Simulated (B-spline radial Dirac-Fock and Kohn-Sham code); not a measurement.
Compton profile of Po⁸²⁺

System: the Po⁸²⁺ ion, configuration 1s2.

Level of theory: the impulse approximation on Dirac-Fock orbitals of the configuration average with a finite nucleus; an atomic code on a B-spline grid. pz is in atomic units of momentum; subshell profiles are per electron, for a selection of subshells; open shells are spread over both j values by their weights.

| pz | J total | J 1s1/2 |
| --- | --- | --- |
| 0 | 0.01693 | 0.00846 |
| 2.5 | 0.01689 | 0.00845 |
| 3 | 0.01688 | 0.00844 |
| 4 | 0.01684 | 0.00842 |
| 5 | 0.01679 | 0.00839 |
| 7 | 0.01665 | 0.00833 |
| 10 | 0.01637 | 0.00818 |
| 15 | 0.01570 | 0.00785 |
| 20 | 0.01483 | 0.00742 |
| 30 | 0.01270 | 0.00635 |
| 40 | 0.01040 | 0.00520 |
| 60 | 0.006381 | 0.00319 |
| 100 | 0.002173 | 0.00109 |

J(0) = 0.01693. The 1s1/2 subshell gives the largest part, 100 %.

Mean momentum ⟨p⟩ by subshell (a.u.): 1s1/2 94.8.

Values without a named source are computed, but for edge energies of neutral atoms, which are taken from tables.
